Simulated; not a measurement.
Several settings on one geometry of (iPr2Al-mu-Cl)2 (C₁₂H₂₈Al₂Cl₂) (that of the charge 0 singlet, r2SCAN-D4/def2-SVP). The program on 2 threads of AMD EPYC 7R13 on a shared host and a share (18 GiB) of an NVIDIA H100 80GB HBM3; times are rough.

Cartesian coordinates in Å:
```
Al 1.3441 -0.6692 -0.2961
C 2.1761 -1.4770 1.2930
C 3.4430 -0.7145 1.7092
C 2.4780 -2.9639 1.0500
C 2.0519 -0.7988 -2.1295
C 1.6430 -2.1411 -2.7619
C 1.7227 0.3700 -3.0654
Cl 0.7560 1.5350 0.2273
Al -1.4829 0.8841 0.4207
C -2.5368 1.8039 -0.9603
C -1.9670 1.7044 -2.3799
C -2.7677 3.2687 -0.5534
C -1.9570 0.7817 2.3266
C -3.3780 0.2123 2.4762
C -0.9581 0.0180 3.2032
Cl -0.9246 -1.2584 -0.3258
H 1.4466 -1.4065 2.1229
H 4.2091 -0.7260 0.9123
H 3.2353 0.3423 1.9494
H 3.9126 -1.1660 2.6034
H 2.9291 -3.4380 1.9421
H 1.5712 -3.5420 0.8006
H 3.1961 -3.1043 0.2218
H 3.1541 -0.8219 -1.9848
H 1.9173 -3.0098 -2.1377
H 0.5522 -2.1899 -2.9288
H 2.1250 -2.2858 -3.7469
H 2.2024 0.2413 -4.0536
H 2.0533 1.3416 -2.6616
H 0.6361 0.4466 -3.2454
H -3.5236 1.2930 -0.9519
H -1.8438 0.6583 -2.7068
H -2.6225 2.2045 -3.1171
H -0.9772 2.1888 -2.4498
H -3.2401 3.3630 0.4399
H -3.4222 3.7924 -1.2750
H -1.8185 3.8339 -0.5203
H -1.9787 1.8369 2.6743
H -3.7057 0.2092 3.5326
H -3.4330 -0.8346 2.1256
H -4.1275 0.7888 1.9065
H -0.8863 -1.0414 2.8991
H 0.0573 0.4451 3.1488
H -1.2616 0.0257 4.2667
```

Totals from different functionals, basis sets or treatments of relativity can't be compared as stabilities.

The 6-31G sets use Cartesian d functions. Correlated methods freeze 32 core orbitals.

Q: Give the basis size and estimate the energy, ⟨S²⟩, dipole and time of these runs.

```
run                 method  charge    state                                                                                                                                                                 further keys
  1        RKS RPBE/STO-3G       0  singlet  nuclear_model: gaussian; point_charges: [{charge: -1.00, position_ang: [8.500, -0.331, -0.589]}]; accuracy: high; scf: {omitted_lower_state_checks: [starts]}; forces asked
  2      RKS B2PLYP/6-31G*       0  singlet                                                                                                                                  scf: {omitted_lower_state_checks: [starts]}
  3  RKS LDA (SPW92)/6-31G       0  singlet                                                                                                                                                                 forces asked
```

A: 
```
run  functions  energy (Eh)  ⟨S²⟩  dipole (D)  wall time
  1        124   -1858.1635     –        1.00      6.5 s
  2        312   -1878.3374     –           –        7 s
  3        216   -1869.7177     –        0.30      4.8 s
```
